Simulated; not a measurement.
Results of a calculation; reference values are marked as such.
Fr XIII, 75 electrons, occupied as [Xe] 4f14 5d7 (the NIST ground configuration).

Code: a radial shooting solver on a logarithmic mesh with Libxc functionals. Model: scalar-relativistic Kohn-Sham, PBE, spin-polarised, spherical densities, finite nucleus; open shells are filled with parallel spins first (spin-orbit coupling, left out, can overturn this in heavy ions); Fermi nuclear charge, rms radius 5.6951 fm.

Energy parts (eV):
total: -658697.35
kinetic: 757834.17
electron-nucleus: -1639234.67
Hartree: 234151.91
exchange-correlation: -11448.76

Orbitals (lengths in bohr, moments of r in powers of bohr; <r^-3> diverges for s and p1/2):
orbital  occ.  eigenvalue (eV)  <r^-3>       <r^4>
1s up       1        -101510.6       -   2.625e-07
1s down     1        -101510.6       -   2.625e-07
2s up       1        -18736.38       -  0.00003690
2s down     1        -18735.83       -  0.00003690
2p up       3        -15877.06   37590  0.00003193
2p down     3        -15876.60   37590  0.00003193
3s up       1        -4771.032       -    0.001309
3s down     1        -4770.801       -    0.001309
3p up       3        -3964.669    8924    0.001505
3p down     3        -3964.415    8924    0.001505
3d up       5        -3202.857    1040    0.001156
3d down     5        -3202.442    1040    0.001156
4s up       1        -1302.762       -     0.02735
4s down     1        -1302.252       -     0.02735
4p up       3        -1038.398    2277     0.03715
4p down     3        -1037.923    2276     0.03711
4d up       5        -751.5131   238.7     0.04783
4d down     5        -750.9528   238.7     0.04769
4f up       7        -440.1030   51.51     0.06191
4f down     7        -439.4528   51.59     0.06129
5s up       1        -411.8874       -      0.5161
5s down     1        -409.1042       -      0.5123
5p up       3        -331.2956   518.8      0.8055
5p down     3        -328.0854   523.1      0.8034
5d up       5        -239.7183   46.15       1.493
5d down     2        -236.3414   46.25       1.508

The highest occupied level is 5d down at -236.34 eV. Summed over all electrons, <r^2> = 18.96 bohr^2, which gives a Langevin (diamagnetic) susceptibility term of -15 x 10^-6 cm^3/mol. Spin moment in Bohr magnetons: 3. For comparison, the ionisation energy in NIST's Atomic Spectra Database is 245 eV (theoretical). In exact Kohn-Sham theory the highest level is minus the ionisation energy, but local and semilocal functionals leave it too shallow, through self-interaction and a potential that decays too fast; potentials with the right tail come closer.

Run time: the calculation behind this took 0.29 s on one thread (processor not recorded).
